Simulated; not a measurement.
Hs8+, 100 electrons, occupied as [Rn] 5f14.

Calculated with a radial shooting solver on a logarithmic mesh with Libxc functionals: Dirac Kohn-Sham, PBE, spin-unpolarised, spherical densities, point nucleus.

Energy parts (eV):
part                       energy
total                 -1168758.66
kinetic                1632683.18
electron-nucleus      -3194408.99
Hartree                 410685.60
exchange-correlation    -17718.45

Orbitals (lengths in bohr, moments of r in powers of bohr; <r^-3> diverges for s and p1/2):
| orbital | occ. | eigenvalue (eV) | <r^-3> |
|---|---|---|---|
| 1s1/2 | 2 | -174603.8 | - |
| 2s1/2 | 2 | -34938.53 | - |
| 2p1/2 | 2 | -33809.28 | - |
| 2p3/2 | 4 | -24942.17 | 64330 |
| 3s1/2 | 2 | -9330.548 | - |
| 3p1/2 | 2 | -8828.730 | - |
| 3p3/2 | 4 | -6701.513 | 17170 |
| 3d3/2 | 4 | -5981.928 | 3104 |
| 3d5/2 | 6 | -5603.793 | 2132 |
| 4s1/2 | 2 | -2679.280 | - |
| 4p1/2 | 2 | -2445.411 | - |
| 4p3/2 | 4 | -1848.395 | 4944 |
| 4d3/2 | 4 | -1502.421 | 867.5 |
| 4d5/2 | 6 | -1402.837 | 575.6 |
| 4f5/2 | 6 | -947.7077 | 154.5 |
| 4f7/2 | 8 | -918.8768 | 140.9 |
| 5s1/2 | 2 | -743.0906 | - |
| 5p1/2 | 2 | -642.7948 | - |
| 5p3/2 | 4 | -477.3015 | 1361 |
| 5d3/2 | 4 | -336.2922 | 212.3 |
| 5d5/2 | 6 | -312.5081 | 137.8 |
| 5f5/2 | 6 | -149.4609 | 25.55 |
| 5f7/2 | 8 | -144.8706 | 22.85 |
| 6s1/2 | 2 | -208.4062 | - |
| 6p1/2 | 2 | -174.1991 | - |
| 6p3/2 | 4 | -140.4979 | 270.1 |

The highest occupied level is 6p3/2 at -140.50 eV. For comparison, the ionisation energy in NIST's Atomic Spectra Database is 160 eV (theoretical). In exact Kohn-Sham theory the highest level is minus the ionisation energy, but local and semilocal functionals leave it too shallow, through self-interaction and a potential that decays too fast; potentials with the right tail come closer. Summed over all electrons, <r^2> = 32.59 bohr^2, which gives a Langevin (diamagnetic) susceptibility term of -25.8 x 10^-6 cm^3/mol.

Cost: the run behind this took 0.19 s of wall time on one thread (processor not recorded).
